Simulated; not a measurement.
Neutral astatine, configuration [Hg] 6p5. Method: Dirac Kohn-Sham, PBE, spin-unpolarised, spherical densities, point nucleus; open shells are shared between the two j in proportion to 2j + 1; computed with a radial shooting solver on a logarithmic mesh with Libxc functionals.

Unscreened Slater integrals over Kohn-Sham orbitals (hartree). Large and small components are both included.

integral,value
"F0(6p3/2,6p3/2)",0.32820
"F2(6p3/2,6p3/2)",0.17454
"F0(6p3/2,6p1/2)",0.35099
"G2(6p3/2,6p1/2)",0.17956
"F0(6p3/2,6s1/2)",0.37564
"G1(6p3/2,6s1/2)",0.21187
"F0(6p3/2,5d5/2)",0.41276
"F2(6p3/2,5d5/2)",0.11928
"G1(6p3/2,5d5/2)",0.038862
"G3(6p3/2,5d5/2)",0.034391
"F0(6p1/2,6p1/2)",0.38051
"F0(6p1/2,6s1/2)",0.41404
"G1(6p1/2,6s1/2)",0.27328
"F0(6p1/2,5d5/2)",0.46903
"G3(6p1/2,5d5/2)",0.056577
"F0(6s1/2,6s1/2)",0.46014
"F0(6s1/2,5d5/2)",0.54646
"G2(6s1/2,5d5/2)",0.10865
"F0(5d5/2,5d5/2)",0.79103
"F2(5d5/2,5d5/2)",0.41604
"F4(5d5/2,5d5/2)",0.27976

The calculation behind this took 5.5 s (wall time) on one thread (processor not recorded).
